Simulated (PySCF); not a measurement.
Electron correlation in Lr⁷²⁺ (lawrencium, charge +72)

[Ar] 3d10 4s2 4p1, 2P determinant. Calculation: PySCF 2.14, in an uncontracted even-tempered set (17 s from 13 bohr⁻², ratio 2.5; 14 p from 17 bohr⁻², ratio 2.5; 7 d from 30 bohr⁻², ratio 2.5; 4 f from 77 bohr⁻², ratio 2.7; 4 g from 110 bohr⁻², ratio 2.7); the spin-free X2C one-electron Hamiltonian (Gaussian nucleus). Frozen: [Ne]; 21 electrons correlated; the 26 highest virtual orbitals of each spin left out.

MP2 pair energies summed by pair of shells (mhartree):

| pair | energy | share (%) |
| --- | --- | --- |
| 3d-3d | -428.97 | 40.2 |
| 3p-3d | -227.60 | 21.3 |
| 3d-4s | -105.94 | 9.9 |
| 3p-3p | -68.00 | 6.4 |
| 3s-3d | -48.13 | 4.5 |
| 3d-4p | -38.14 | 3.6 |
| 4s-4s | -33.72 | 3.2 |
| 3p-4s | -32.91 | 3.1 |
| 4s-4p | -32.74 | 3.1 |
| 3s-3p | -28.56 | 2.7 |
| 3p-4p | -12.42 | 1.2 |
| 3s-3s | -4.90 | 0.5 |
| 3s-4s | -4.32 | 0.4 |
| 3s-4p | -1.96 | 0.2 |

Total MP2 correlation energy: -1068.3 mhartree.

At this charge the one-electron X2C treatment keeps the bare 1/r₁₂, with no two-electron picture change or Breit term. The effect here is smaller than on the frozen 1s shell; and a scalar Hamiltonian misses the large spin-orbit splitting of the p shells, which matters for ns² → np² pairs.
